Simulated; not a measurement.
Reaction (substitution at a C–O bond): `[NH2][AlH][O]CF` + `OBF` → `FBOCF` + `[NH2][AlH][OH]`

Isolated molecules relaxed with PBE0-D4/def2-TZVP; ΔE leaves out vibrations. CBS: MP2 limit from def2 TZ/QZ plus the TZ coupled-cluster correction, frozen cores. This one scheme is used for every species. Functionals use def2-TZVPP. One conformer a species, not always the lowest.

`[NH2][AlH][O]CF`:

Z-matrix (Å, degrees):
```
C
F 1 1.393
O 1 1.351 2 111.1
H 1 1.096 2 106.2 3 -121.0
H 1 1.096 2 106.2 3 121.0
Al 3 1.704 1 136.0 2 -0.3
N 6 1.757 3 121.5 1 0.1
H 6 1.571 3 115.9 1 -179.9
H 7 1.006 6 125.1 3 -180.0
H 7 1.007 6 123.7 3 0.1
```

`OBF`:

```xyz
5

O    -0.262   -0.133    0.960
B    -0.119   -0.120   -0.376
F     0.854    0.594   -0.941
H     0.389    0.407    1.420
H    -0.863   -0.748   -1.064
```

`FBOCF`:

```xyz
8

F    -0.028   -1.187    2.252
B     0.291   -0.439    1.215
O    -0.482   -0.549    0.111
C    -0.248    0.251   -0.996
F    -1.030    1.367   -0.917
H     1.240    0.287    1.266
H     0.796    0.577   -1.044
H    -0.540   -0.307   -1.887
```

`[NH2][AlH][OH]`:

Cartesian coordinates in Å:
```
N -0.887 -0.427 0.904
Al 0.227 -0.161 -0.434
O 1.051 1.323 -0.459
H -1.068 0.229 1.645
H -1.432 -1.263 1.030
H 0.435 -1.263 -1.545
H 1.675 1.562 -1.141
```

```
          level  ΔE (kJ/mol)
         r2SCAN         17.6
           PBE0         16.7
          BHLYP         17.3
CCSD/def2-TZVPP         15.5
```

Question: What does CCSD(T)/CBS give? (Estimate.)

Answer: the program gave: +15.3 kJ/mol. The listed levels differ from it by 2.3, 1.4, 2.0, 0.2 kJ/mol.

Largest T1 diagnostic among the species: 0.013.

Leaving LDA and LC-ωPBE aside and taking each functional with its dispersion term where it has one, the values, not all of them listed here, spread over 3.6 kJ/mol, from PBE-QIDH to BLYP-D4. At CCSD(T), def2-SVP lies +13.1 kJ/mol from the extrapolated value and def2-TZVPP +0.3 kJ/mol.

CCSD(T)/CBS has its own doubt, a few kJ/mol and more with outer-core shells, so smaller differences from it don't rank the levels.

Wall-clock times of runs on species here (5 to 10 atoms): BLYP-D4/def2-TZVPP single point (4 runs), 1 to 3.4 s each; PBE0-D4/def2-TZVPP single point (4 runs), 1.2 to 4.8 s each; CCSD(T)/def2-SVP single point (4 runs), 1.2 to 7.5 s each; PBE0-D4/def2-TZVP relaxation (4 runs), 15 to 43 s each; CCSD(T)/def2-TZVPP single point (4 runs), 9.5 s to 3.1 min each; PBE0-D4/def2-TZVP vibrational analysis (4 runs), 33 s to 2.9 min each. They ran on 2 to 4 threads of Arm Neoverse N1 or Intel Xeon 6975P-C (where recorded). Some hosts were shared with other jobs. The program was a development build.
